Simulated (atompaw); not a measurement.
## Cutoff test, La (Z = 57), PAW (atompaw)

| Item | Value |
| --- | --- |
| Element | La |
| Generator | atompaw 4.2.0.5 |
| Type | PAW |
| Functional | PBE |
| Relativity | scalar-relativistic |
| Frozen core | [Kr] 4d10 |
| Valence charge | 11 |
| Reference configuration | 4f0 5s2 5p6 5d1 6s1.75 6p0.25 |
| Partial waves | 5s (bound): rc 2.10 bohr; 6s (bound): rc 2.10 bohr; 5p (bound): rc 3.00 bohr; 6p (bound): rc 3.00 bohr; 5d (bound): rc 3.00 bohr; 5d channel at 3.05 Ry: rc 3.00 bohr; 4f (bound, empty): rc 1.70 bohr; 4f channel at 0.1 Ry: rc 1.70 bohr |
| Local potential | troulliermartins scheme with l = 4 at 0 Ry, radius 2.10 bohr |
| Core correction | smooth core density matched at 1.75 bohr |
| Augmentation charge | besselshape compensation charge, radius 2.15 bohr; PAW radius 3.00 bohr; waves and projectors: custom polynom2 7 10 vanderbiltortho |

The pseudo-atom Hamiltonian at the reference potential is diagonalised in spherical Bessel functions j_l(qr) that vanish at 20 bohr, with q² up to the cutoff. All-electron valence levels (Ry): 5s -2.8819, 6s -0.2822, 5p -1.6671, 6p -0.1094, 5d -0.2438, 4f -0.3402.

How do the lowest levels (Ry) of each channel move with the cutoff, and are there ghosts?

| cutoff (Ry) | s #1 | s #2 | p #1 | p #2 | d #1 | f #1 | f #2 | Σ f·Δε (mRy) |
| --- | --- | --- | --- | --- | --- | --- | --- | --- |
| 8 | -2.8812 | -0.2820 | -1.6536 | -0.1081 | -0.2250 | 0.0796 | 0.1847 | 101.7 |
| 10 | -2.8815 | -0.2822 | -1.6623 | -0.1089 | -0.2363 | 0.0795 | 0.1843 | 37.2 |
| 12 | -2.8816 | -0.2822 | -1.6637 | -0.1091 | -0.2409 | 0.0795 | 0.1834 | 24.1 |
| 18 | -2.8819 | -0.2822 | -1.6658 | -0.1092 | -0.2421 | -0.1646 | 0.0802 | 9.4 |
| 21 | -2.8819 | -0.2822 | -1.6663 | -0.1092 | -0.2430 | -0.2846 | 0.0800 | 5.7 |
| 25 | -2.8819 | -0.2822 | -1.6664 | -0.1093 | -0.2433 | -0.3280 | 0.0800 | 4.6 |
| 30 | -2.8819 | -0.2822 | -1.6668 | -0.1093 | -0.2433 | -0.3308 | 0.0800 | 2.1 |
| 35 | -2.8819 | -0.2822 | -1.6669 | -0.1093 | -0.2436 | -0.3316 | 0.0800 | 1.5 |
| 45 | -2.8819 | -0.2822 | -1.6670 | -0.1093 | -0.2437 | -0.3340 | 0.0800 | 0.6 |
| 50 | -2.8819 | -0.2822 | -1.6670 | -0.1093 | -0.2437 | -0.3342 | 0.0800 | 0.5 |
| 55 | -2.8819 | -0.2822 | -1.6670 | -0.1093 | -0.2437 | -0.3342 | 0.0800 | 0.4 |
| 400 | -2.8819 | -0.2822 | -1.6671 | -0.1093 | -0.2438 | -0.3400 | 0.0800 | 0.0 |

Result: no extra level below or beside the all-electron valence levels (s, p, d, f tested); 10 mRy is reached at 18 Ry and 1 mRy at 45 Ry.

The cutoffs count occupied waves only; the empty 4f level needs 30 Ry at the loose tolerance.

The atompaw run behind this took 35 s of wall time on one thread (processor not recorded).
